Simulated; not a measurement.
Polarisability of the polonium ion Po+, [Hg] 6p3, at imaginary frequency. Method: scalar-relativistic Kohn-Sham, LDA (Slater exchange, VWN5 correlation), spin-polarised, spherical densities, finite nucleus; open shells are filled with parallel spins first (spin-orbit coupling, left out, can overturn this in heavy ions); Fermi nuclear charge, rms radius 5.5628 fm; computed with a radial shooting solver on a logarithmic mesh with Libxc functionals. Response by self-consistent Sternheimer equations with the Hartree and adiabatic LDA kernel, the relativistic mass of each level held fixed and spin-orbit coupling left out.

| w (hartree) | alpha1(iw) (bohr^3) |
|---|---|
| 0.00266 | 25.74 |
| 0.0143 | 25.71 |
| 0.0360 | 25.56 |
| 0.0697 | 25.07 |
| 0.118 | 23.94 |
| 0.186 | 21.79 |
| 0.280 | 18.48 |
| 0.413 | 14.39 |
| 0.605 | 10.26 |
| 0.892 | 6.791 |
| 1.35 | 4.223 |
| 2.12 | 2.429 |
| 3.59 | 1.200 |
| 6.94 | 0.4473 |
| 17.5 | 0.1054 |

Static values: alpha1 = 25.74 bohr^3 (3.814 angstrom^3; uncoupled 40.51).

The calculation behind this took 1.5 s on one thread (processor not recorded).
